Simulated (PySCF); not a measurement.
BiF3 (SMILES [F][Bi]([F])[F]), singlet, geometry from GFN2-xTB (such geometries of metal compounds can be far from the true shape) (core potentials on Bi).

The PySCF input:
```python
from pyscf import gto, scf, dft

mol = gto.M(
    atom='''
Bi    0.002834   -0.004030    0.273107
F    -1.352636   -1.009807   -0.840693
F    -0.221867    1.687162   -0.812624
F     1.548371   -0.640186   -0.865338
''',
    basis='def2-svp',
    ecp={'Bi': 'def2-svp'},
    charge=0,
    spin=0,
    verbose=3,
)

mf = dft.RKS(mol)
mf.xc = 'pbe'
mf.grids.atom_grid = (99, 590)
mf.grids.prune = None
mf.kernel()
```

### Question
Estimate the total energy that PBE/def2-SVP (PySCF) returns for this input.

### Answer
-513.7385 Eh

### Question
What Mulliken (on the basis functions themselves) charges in atom order does PBE/def2-SVP give?

### Answer
Bi1 1.20, F2 -0.40, F3 -0.40, F4 -0.40

### Question
What HOMO energy does PBE/def2-SVP give?

### Answer
-8.09 eV

### Question
Predict the nuclear repulsion energy from PBE/def2-SVP.

### Answer
206.4719 Eh
